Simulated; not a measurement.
Q: Hs I, 108 electrons, occupied as [Rn] 5f14 6d5 7s2 7p1 (not the ground configuration). All-electron calculation, Dirac Kohn-Sham, exchange-only B88, spin-unpolarised, spherical densities, point nucleus; open shells are shared between the two j in proportion to 2j + 1. Program: a radial shooting solver on a logarithmic mesh with Libxc functionals. Some entries of the table are withheld. Estimate them.

| orbital | occ. | eigenvalue (Ry) | <1/r> (bohr^-1) |
|---|---|---|---|
| 1s1/2 | 2 | -12826.41 | 173.9 |
| 2s1/2 | 2 | -2560.485 | 45.85 |
| 2p1/2 | 2 | -2477.578 | 45.51 |
| 2p3/2 | 4 | -1825.722 | 27.52 |
| 3s1/2 | 2 | -678.1912 | 16.13 |
| 3p1/2 | 2 | (1) | 15.95 |
| 3p3/2 | 4 | (2) | 11.16 |
| 3d3/2 | 4 | -432.0641 | 11.06 |
| 3d5/2 | 6 | -404.2685 | 10.30 |
| 4s1/2 | 2 | -189.2996 | 6.860 |
| 4p1/2 | 2 | -172.1221 | (3) |
| 4p3/2 | 4 | -128.2391 | (4) |
| 4d3/2 | 4 | -102.8128 | 4.916 |
| 4d5/2 | 6 | -95.49476 | 4.646 |
| 4f5/2 | 6 | -62.04415 | (5) |
| 4f7/2 | 8 | -59.92560 | (6) |
| 5s1/2 | 2 | -47.04568 | 3.145 |
| 5p1/2 | 2 | -39.67751 | 3.020 |
| 5p3/2 | 4 | -27.50667 | 2.387 |
| 5d3/2 | 4 | -17.15023 | 2.177 |
| 5d5/2 | 6 | -15.40394 | 2.066 |
| 6s1/2 | 2 | -7.88464 | 1.356 |
| 6p1/2 | 2 | -5.43439 | 1.232 |
| 5f5/2 | 6 | -3.46909 | 1.648 |
| 6p3/2 | 4 | -3.17472 | 0.9594 |
| 5f7/2 | 8 | -3.13932 | 1.603 |
| 7s1/2 | 2 | -0.66309 | 0.4755 |
| 6d3/2 | 2 | -0.60764 | 0.6761 |
| 6d5/2 | 3 | -0.45589 | 0.6217 |
| 7p1/2 | 0.333333 | -0.23782 | 0.3589 |
| 7p3/2 | 0.666667 | -0.09754 | 0.2485 |

A: 
(1) 3p1/2 eigenvalue (Ry): -641.3325
(2) 3p3/2 eigenvalue (Ry): -484.9605
(3) 4p1/2 <1/r> (bohr^-1): 6.717
(4) 4p3/2 <1/r> (bohr^-1): 5.085
(5) 4f5/2 <1/r> (bohr^-1): 4.427
(6) 4f7/2 <1/r> (bohr^-1): 4.326

Cost: the run behind this took 0.32 s on one thread (processor not recorded).
